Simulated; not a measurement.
Reaction (redistribution): `NB(N)S` + `[SiH3][O][Zn][Cl]` → `NB(S)Cl` + `[NH2][Zn][O][SiH3]`

Gas-phase electronic energies from the program, PBE0-D4/def2-TZVP geometries. CCSD(T)/CBS is the MP2 limit (def2-TZVPP, def2-QZVPP) plus CCSD(T) − MP2 in def2-TZVPP, frozen cores. This one scheme is used for every species. Functionals use def2-TZVPP. B3LYP here is the variant with VWN-RPA as its local correlation; programs differ in this. HSE06 is defined as in plane-wave codes. Scalar relativity is left out up to krypton. Each species was taken in one conformer, which may not be the lowest.

| level | ΔE (kcal/mol) | difference from CCSD(T)/CBS |
| --- | --- | --- |
| PBE-D4 | 23.3 | -3.7 |
| revPBE-D4 | 23.1 | -3.9 |
| BLYP-D4 | 23.7 | -3.3 |
| r2SCAN-D4 | 25.5 | -1.5 |
| B97M-V | 25.6 | -1.4 |
| B3LYP-D4 | 26.3 | -0.7 |
| r2SCANh-D4 | 26.5 | -0.5 |
| r2SCAN0-D4 | 27.9 | 0.9 |
| HSE06-D4 | 26.5 | -0.5 |
| BHLYP-D4 | 29.8 | 2.8 |
| CAM-B3LYP-D4 | 27.3 | 0.3 |
| ωB97X-V | 26.8 | -0.2 |
| ωB97M-V | 26.7 | -0.3 |
| B2PLYP | 25.9 | -1.1 |
| PBE-QIDH | 27.1 | 0.1 |
| PBE | 23.4 | -3.6 |
| revPBE | 23.3 | -3.7 |
| BLYP | 24.1 | -2.9 |
| r2SCAN | 25.5 | -1.5 |
| PBE0 | 26.6 | -0.4 |
| B3LYP | 26.6 | -0.4 |
| r2SCANh | 26.5 | -0.5 |
| r2SCAN0 | 27.9 | 0.9 |
| HSE06 | 26.6 | -0.4 |
| BHLYP | 30.2 | 3.2 |
| CAM-B3LYP | 27.5 | 0.5 |
| RPA@PBE/def2-TZVPP | 23.5 | -3.5 |
| HF/def2-SVP | 35.9 | 8.9 |
| MP2/def2-SVP | 26.2 | -0.8 |
| CCSD/def2-SVP | 27.8 | 0.8 |
| CCSD(T)/def2-SVP | 26.8 | -0.2 |
| MP2/def2-TZVPP | 23.9 | -3.1 |
| CCSD/def2-TZVPP | 26.9 | -0.1 |
| CCSD(T)/def2-TZVPP | 25.4 | -1.6 |
| HF/def2-QZVPP | 35.7 | 8.7 |
| MP2/def2-QZVPP | 25.0 | -2.0 |
| SCS-MP2/def2-QZVPP | 26.0 | -1.0 |
| HF/CBS(def2) | 35.8 | 8.8 |
| MP2/CBS(def2) | 25.5 | -1.5 |
| CCSD/CBS(def2) | 28.5 | 1.5 |
| CCSD(T)/CBS | 27.0 | 0 |

**Question.** What do rigid-rotor, harmonic-oscillator terms from PBE0-D4/def2-TZVP frequencies (298.15 K, 1 bar) make of the CCSD(T)/CBS value? (An estimate is asked.)

**Answer.** Computed: ΔZPE = -0.7 kcal/mol, ΔH = +26.2 kcal/mol, ΔS = 3 J/(mol·K), ΔG = +26.0 kcal/mol. Modes under 50 cm⁻¹ make the entropy rough.

Largest T1 diagnostic among the species: 0.015.

In def2-TZVPP, CCSD(T) changes the Hartree–Fock value by −9.6 kcal/mol (the triples alone add −1.5 kcal/mol) and MP2 by −11.1 kcal/mol. Leaving LDA and LC-ωPBE aside and taking each functional with its dispersion term where it has one, the values spread over 6.7 kcal/mol, from revPBE-D4 to BHLYP-D4.

Wall times of runs on species here (7 to 9 atoms): revPBE-D4/def2-TZVPP single point (4 runs), 1.4 to 2.4 s each on 2 to 4 threads; PBE-D4/def2-TZVPP single point (4 runs), 1.7 to 3 s each on 2 to 4 threads; CAM-B3LYP-D4/def2-TZVPP single point (4 runs), 2.3 to 3.9 s each on 2 to 4 threads; r2SCANh-D4/def2-TZVPP single point (4 runs), 3.6 to 6 s each on 2 to 4 threads; MP2/def2-QZVPP single point, 21 s on 2 threads; PBE0-D4/def2-TZVP vibrational analysis (4 runs), 61 s to 2 min each on 2 to 4 threads. The processor was Arm Neoverse V1 (where recorded). Some hosts were shared, and the program was a development build.
